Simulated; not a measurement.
Lr XCI, 13 electrons, occupied as [Ne] 3s2 3p1 (the NIST ground configuration). Method: scalar-relativistic Kohn-Sham, r2SCAN, spin-polarised, spherical densities, finite nucleus; open shells are filled with parallel spins first (spin-orbit coupling, left out, can overturn this in heavy ions); meta-GGA in the generalised Kohn-Sham scheme; Fermi nuclear charge, rms radius 5.95 fm (estimated from 0.836 A^(1/3) + 0.57 fm); computed with a radial shooting solver on a logarithmic mesh with Libxc functionals.

Unscreened Slater integrals over Kohn-Sham orbitals (cm^-1). They are taken over the spin-up orbitals. Empty in this configuration: 3d.

integral     value
F0(3p,3p)  1640000
F2(3p,3p)   811120
F0(3p,3s)  1662700
G1(3p,3s)  1078200
F0(3p,2p)  2174100
F2(3p,2p)   569230
G0(3p,2p)   233730
G2(3p,2p)   258730
F0(3p,2s)  2147300
G1(3p,2s)   191170
F0(3p,3d)  1708800
F2(3p,3d)   817130
G1(3p,3d)   858610
G3(3p,3d)   580400
F0(3s,3s)  1691000
F0(3s,2p)  2197000
G1(3s,2p)   241810
F0(3s,2s)  2186800
G0(3s,2s)   197840
F0(3s,3d)  1741700
G2(3s,3d)   729950
F0(2p,2p)  4384500
F2(2p,2p)  2050200
F0(2p,2s)  4258500
G1(2p,2s)  2508900
F0(2p,3d)  2310100
F2(2p,3d)   715650
G1(2p,3d)   687200
G3(2p,3d)   395570
F0(2s,2s)  4205700
F0(2s,3d)  2305800
G2(2s,3d)   541480
F0(3d,3d)  1836000
F2(3d,3d)   954850
F4(3d,3d)   619250

Derived for the open shells (J is the average intra-shell exchange parameter used in DFT+U). 3p: J = F2/5 = 162200 cm^-1.

Timing: the calculation behind this needed 0.09 s (wall time) on one thread (processor not recorded).
